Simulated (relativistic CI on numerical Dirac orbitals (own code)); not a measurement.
Slater and spin-orbit integrals, At50+

Calculated at this level of theory: Dirac-Coulomb-Breit CI, separate exchange-only KLI orbitals for each configuration, a model potential for QED, unscaled Slater integrals (own radial code, finite nucleus).

Slater integrals F^k, G^k are unscaled and averaged over j, outside the closed core [Ar] 3d10; ζ comes from projecting the Hamiltonian with its Breit term on Σ l·s of the shell.

- 4s2 4p5: ζ(4p) = 1.0622e+06 cm⁻¹; <r>(4p) = 0.3375, <r^2>(4p) = 0.1293 (bohr units).
- 4s2 4p4 4d: F^2(4p,4p) = 299490, ζ(4p) = 1.0633e+06, F^2(4p,4d) = 296080, G^1(4p,4d) = 363590, G^3(4p,4d) = 233880, ζ(4d) = 132590 cm⁻¹; <r>(4p) = 0.3376, <r^2>(4p) = 0.1293, <r>(4d) = 0.3352, <r^2>(4d) = 0.1286 (bohr units).
- 4s2 4p4 4f: F^2(4p,4p) = 299340, ζ(4p) = 1.0607e+06, F^2(4p,4f) = 302280, G^2(4p,4f) = 226590, G^4(4p,4f) = 169810, ζ(4f) = 26294 cm⁻¹; <r>(4p) = 0.3378, <r^2>(4p) = 0.1294, <r>(4f) = 0.3074, <r^2>(4f) = 0.1063 (bohr units).

Averages of the first 10 configurations, taken without configuration mixing, which lowers the lowest level and can move excited configurations by several eV; other configurations of the list can lie among them:

```tsv
Configuration	Parity	States	Average energy above the lowest level (eV)
4s2 4p5	odd	6	67.4
4s 4p6	even	2	346.2
4s2 4p4 4d	even	150	357.4
4s2 4p4 4f	odd	210	611.0
4s 4p5 4d	odd	120	630.3
4s 4p5 4f	even	168	884.2
4p6 4d	even	10	916.6
4s2 4p3 4d 4f	even	2800	901.9
4s 4p4 4d2	even	1350	918.3
4p6 4f	odd	14	1170.7
```

The run behind this took 2.3 s on one thread of Intel Xeon Platinum 8259CL (Skylake/Cascade Lake). The host was shared with other jobs, which can slow a run.
